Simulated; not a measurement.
The numbers below are computed, except where a source is named.
Cf68+, configuration [Ar] 3d10 4s2 (the NIST ground configuration).

Code: a radial shooting solver on a logarithmic mesh with Libxc functionals. Model: scalar-relativistic Kohn-Sham, r2SCAN, spin-polarised, spherical densities, finite nucleus; meta-GGA in the generalised Kohn-Sham scheme; Fermi nuclear charge, rms radius 5.84 fm (estimated from 0.836 A^(1/3) + 0.57 fm).

Energy parts (Ry):
part                        energy
total                  -57362.6010
kinetic                 70936.7055
electron-nucleus      -135986.0257
Hartree                  8392.1597
exchange-correlation     -705.4405

Orbitals (lengths in bohr, moments of r in powers of bohr; <r^-3> diverges for s and p1/2):
\begin{tabular}{lrrrrr}
orbital & occ. & eigenvalue (Ry) & <r^4> & <r^-3> & <r^2> \\ \hline
1s & 2 & -10301.45 & 1.389e-07 & - & 0.0002179 \\
2s & 2 & -2239.897 & 0.00001821 & - & 0.003212 \\
2p & 6 & -1878.813 & 0.00001768 & 62840 & 0.002972 \\
3s & 2 & -803.3062 & 0.0005926 & - & 0.01991 \\
3p & 6 & -702.6890 & 0.0007181 & 16430 & 0.02159 \\
3d & 10 & -627.3332 & 0.0005359 & 1726 & 0.01780 \\
4s & 2 & -398.3823 & 0.007959 & - & 0.07586 \\
4p & 0 & -360.3334 & 0.009857 & 6003 & 0.08399 \\
5s & 0 & -234.2605 & 0.05593 & - & 0.2036 \\
\end{tabular}

The highest occupied level is 4s at -5420.3 eV. The density falls to 0.001 e/bohr^3 at r = 0.65 bohr. The electron density at the nucleus is 1.151e+07 e/bohr^3 (large components only). For comparison, the ionisation energy in NIST's Atomic Spectra Database is 5430 eV (theoretical). In exact Kohn-Sham theory the highest level is minus the ionisation energy, but local and semilocal functionals leave it too shallow, through self-interaction and a potential that decays too fast; potentials with the right tail come closer.

Beside tabulated values, note that scalar-relativistic runs lack spin-orbit coupling.

Cost: the calculation behind this needed 0.16 s (wall time) on one thread (processor not recorded).
